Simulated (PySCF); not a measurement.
## MP2, SCS-MP2 and SOS-MP2 from spin components

System: benzonitrile (C7H5N), singlet, geometry from GFN2-xTB. Level: PySCF with MP2/STO-3G. Sums are taken with unrounded values, so a last digit can differ.

Input for PySCF:
```python
from pyscf import gto, scf, mp

mol = gto.M(
    atom='''
N     3.11954950    0.55509879    0.02098944
C     1.99092193    0.35426857    0.01339563
C     0.59841258    0.10648271    0.00402633
C    -0.29759092    1.17226289    0.09170135
C    -1.65657157    0.92270395    0.08196575
C    -2.12584534   -0.37827711   -0.01430344
C    -1.23539287   -1.43730580   -0.10142392
C     0.12626512   -1.20274894   -0.09285409
H     0.07933305    2.18171727    0.16631022
H    -2.35309519    1.74500709    0.14964731
H    -3.18890940   -0.56744083   -0.02145612
H    -1.60456936   -2.44924172   -0.17627588
H     0.82920083   -2.02005096   -0.16019728
''',
    basis='sto-3g',
    verbose=4,
)

mf = scf.RHF(mol)
mf.kernel()

pt = mp.MP2(mf)
pt.kernel()
print('E(MP2) = %.10f' % pt.e_tot)
```

It gave an SCF energy of -318.442075 Eh, a same-spin correlation energy of -0.110466 Eh and an opposite-spin one of -0.380423 Eh.

**Question.** Work out the MP2, SCS-MP2 (6/5 and 1/3) and SOS-MP2 (1.3 and 0) correlation and total energies.

**Answer.** MP2: -0.380423 + (-0.110466) = -0.490889 Eh, total -318.932964 Eh, as the program printed. SCS-MP2: 1.2 × (-0.380423) + (-0.110466)/3 = -0.493330 Eh, total -318.935405 Eh. SOS-MP2: 1.3 × (-0.380423) = -0.494550 Eh, total -318.936625 Eh. Opposite spins carry 77 % of the MP2 correlation; same-spin pairs are already kept apart by exchange.
